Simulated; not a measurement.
Reactions of `[CH3][V](=[O])([OH])[Cl]`.

Isolated molecules relaxed with PBE0-D4/def2-TZVP; ΔE leaves out vibrations. CCSD(T)/CBS is the MP2 limit (def2-TZVPP, def2-QZVPP) plus CCSD(T) − MP2 in def2-TZVPP, frozen cores. This one scheme is used for every species. Functionals use def2-TZVPP. For V outer-core shells are correlated without core-valence functions, which leaves a few kJ/mol of doubt a bond. Scalar relativity is left out up to krypton. Each species was taken in one conformer, which may not be the lowest.

| reaction | MP2/CBS(def2) (kJ/mol) | PBE-D4 (kJ/mol) |
| --- | --- | --- |
| `[CH3][V](=[O])([OH])[Cl]` + NH₃ → `[CH3][V]([NH2])(=[O])[OH]` + HCl | 62 | 50 |
| `[CH3][V](=[O])([OH])[Cl]` + HCl → `[CH3][V](=[O])([Cl])[Cl]` + H₂O | -53 | -28 |
| `[CH3][V](=[O])([OH])[Cl]` + NH₃ → `[NH2][V](=[O])([OH])[Cl]` + CH₄ | -112 | -102 |
| `[CH3][V](=[O])([OH])[Cl]` + H–F → `[CH3][V](=[O])([F])[Cl]` + H₂O | -22 | -37 |
| `[CH3][V](=[O])([OH])[Cl]` + HCl → `[O]=[V]([OH])([Cl])[Cl]` + CH₄ | -188 | -166 |
| `[CH3][V](=[O])([OH])[Cl]` + H₂O → `[O]=[V]([OH])([OH])[Cl]` + CH₄ | -142 | -148 |
| `[CH3][V](=[O])([OH])[Cl]` + H₂O → `[CH3][V](=[O])([OH])[OH]` + HCl | 60 | 36 |
| `[CH3][V](=[O])([OH])[Cl]` + H–F → `[O]=[V]([OH])([F])[Cl]` + CH₄ | -155 | -174 |
| `[CH3][V](=[O])([OH])[Cl]` + CH₄ → `[CH3][V]([CH3])(=[O])[OH]` + HCl | 194 | 180 |
| `[CH3][V](=[O])([OH])[Cl]` + H–F → `[CH3][V](=[O])([OH])[F]` + HCl | 27 | -10 |

Q: Give the CCSD(T)/CBS values in the same order. (Estimate.)

A: The calculation gave: 47, -33, -91, -31, -148, -128, 40, -144, 174, 2 kJ/mol.

Largest T1 diagnostic: 0.033, for `[NH2][V](=[O])([OH])[Cl]`, so its coupled-cluster energy is less sure.

Wall times of runs on species here (2 to 12 atoms): CCSD(T)/def2-QZVPP single point (5 runs), 0.75 to 10 s each on 2 threads; PBE0-D4/def2-TZVPP single point (16 runs), 0.15 to 6.5 s each on 2 to 4 threads; MP2/def2-QZVPP single point (11 runs), 12 to 48 s each on 4 threads; CCSD(T)/def2-TZVPP single point (16 runs), 0.25 s to 8.1 min each on 2 to 4 threads. They ran on various AMD EPYC, Arm Neoverse and Intel Xeon processors (where recorded). Some hosts were shared with other jobs. The program was a development build.
